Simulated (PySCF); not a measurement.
Ga2(mu-Cl)2(H)4 (Cl2Ga2H4), SMILES [Cl][GaH2].[Cl][GaH2] (of the two monomers; the molecule is their bridged dimer), neutral, multiplicity 1. Atoms are numbered in the order given.

```xyz
8

Ga     0.0000    -1.6925     0.0030
Ga     0.0000     1.6925     0.0030
Cl     1.6973     0.0000    -0.0062
H      0.0000    -2.3082    -1.4348
H      0.0000    -2.2922     1.4475
Cl    -1.6973     0.0000    -0.0062
H      0.0000     2.3082    -1.4348
H      0.0000     2.2922     1.4475
```

Geometry: PBE-D3(BJ)/def2-SVP. The isomer is the one that the SMILES or the coordinates give; other isomers of the formula were not compared.

Computed with PBE-D3(BJ)/def2-SVP run with PySCF.

Frequencies are harmonic and unscaled.

A small imaginary wavenumber (i) marks a very flat motion, where grid noise or a shallow saddle decides the sign.

```
mode  ν (cm⁻¹)  IR (km/mol)  moving atoms (share of kinetic energy)
----  --------  -----------  --------------------------------------
1           9i          0.5                Cl 62 %, Ga 28 %, H 10 %
2          128          0.0                        Ga 73 %, Cl 24 %
3          187          0.0                        Cl 63 %, Ga 36 %
4          268        125.6                        Cl 66 %, Ga 34 %
5          277         36.6                        Cl 67 %, Ga 32 %
6          287          0.0                        Cl 75 %, Ga 25 %
7          427          0.0                                  H 96 %
8          430          0.0                                 H 100 %
9          437          0.0                                  H 95 %
10         456         42.4                                  H 91 %
11         620          0.0                                  H 95 %
12         671        206.9                                  H 97 %
13         679        327.5                                  H 98 %
14         694          0.0                                  H 98 %
15        1957        119.0                                 H 100 %
16        1960          0.0                                 H 100 %
17        1983          0.0                                  H 98 %
18        1985        318.2                                  H 98 %
```
